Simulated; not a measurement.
Computed with an electronic-structure code on PBE0-D4/def2-TZVP structures; ΔE is electronic, products minus reactants. CCSD(T)/CBS adds triple-zeta CCSD(T) − MP2 to the extrapolated MP2 energy (def2 sets, frozen cores). This one scheme is used for every species. Functionals use def2-TZVPP. One conformer a species, not always the lowest.

Reaction (hydrogenolysis of a P–N bond): `C[SiH2]NPS` + H₂ → `PS` + `C[SiH2]N`

`C[SiH2]NPS`:

Z-matrix (Å, degrees):
```
C
Si 1 1.863
H 1 1.094 2 110.6
H 1 1.093 2 110.8 3 119.6
H 1 1.092 2 110.8 3 -120.6
N 2 1.740 1 113.6 3 178.2
H 2 1.488 1 110.6 3 60.4
H 2 1.489 1 109.4 3 -60.6
P 6 1.693 2 127.9 1 -93.3
H 6 1.010 2 118.1 1 69.4
S 9 2.134 6 108.6 2 54.2
H 9 1.416 6 97.6 2 -43.6
H 11 1.345 9 99.5 6 -65.1
```

H₂:

Cartesian coordinates in Å:
```
H -0.108 0.067 0.351
H 0.108 -0.067 -0.351
```

`PS`:

Z-matrix (Å, degrees):
```
P
S 1 2.116
H 1 1.419 2 97.5
H 1 1.419 2 97.4 3 -94.1
H 2 1.342 1 94.4 3 -132.7
```

`C[SiH2]N`:

```xyz
10

C     1.174    0.255    0.718
Si   -0.550   -0.321    0.271
N    -1.068   -0.004   -1.339
H     1.403    0.006    1.758
H     1.271    1.337    0.602
H     1.926   -0.222    0.084
H    -1.520    0.352    1.179
H    -0.618   -1.796    0.465
H    -1.315    0.929   -1.626
H    -0.703   -0.536   -2.111
```

Problem. Is it downhill or uphill in electronic energy at CCSD(T)/CBS, and by how much? (Estimate.)

Solution. Computed: Downhill: ΔE = -10.7 kJ/mol.

Problem. What do these levels give: LDA (SPW92), PBE-D4, r2SCAN-D4, B2PLYP, BLYP, PBE0, r2SCAN0, RPA@PBE/def2-TZVPP, HF/def2-SVP, CCSD(T)/def2-SVP, SCS-MP2/def2-TZVPP, HF/CBS(def2)? (Best estimate.)

Solution. The program gave: LDA (SPW92) -6.6, PBE-D4 -6.5, r2SCAN-D4 -9.8, B2PLYP -19.2, BLYP -26.8, PBE0 -23.5, r2SCAN0 -17.7, RPA@PBE/def2-TZVPP -16.0, HF/def2-SVP -46.3, CCSD(T)/def2-SVP -22.5, SCS-MP2/def2-TZVPP -12.9, HF/CBS(def2) -39.4 kJ/mol.

Largest T1 diagnostic among the species: 0.012.

At CCSD(T), def2-SVP lies −11.9 kJ/mol from the extrapolated value and def2-TZVPP −3.6 kJ/mol. From BLYP to BHLYP (50 % exact exchange), in def2-TZVPP and without D4, ΔE moves by −3.0 kJ/mol.

Wall-clock times of runs on species here (2 to 13 atoms): CCSD(T)/def2-SVP single point (4 runs), 0.1 to 8 s each; PBE-D4/def2-TZVPP single point (4 runs), 0.1 to 3.8 s each; PBE0-D4/def2-TZVPP single point (4 runs), 0.05 to 5.5 s each; PBE0-D4/def2-TZVP relaxation (4 runs), 0.15 to 72 s each; CCSD(T)/def2-TZVPP single point (4 runs), 0.1 s to 5.3 min each; PBE0-D4/def2-TZVP vibrational analysis (4 runs), 0.15 s to 4 min each. They ran on 2 to 4 threads of Arm Neoverse V1 (where recorded). Some hosts were shared with other jobs. The program was a development build.
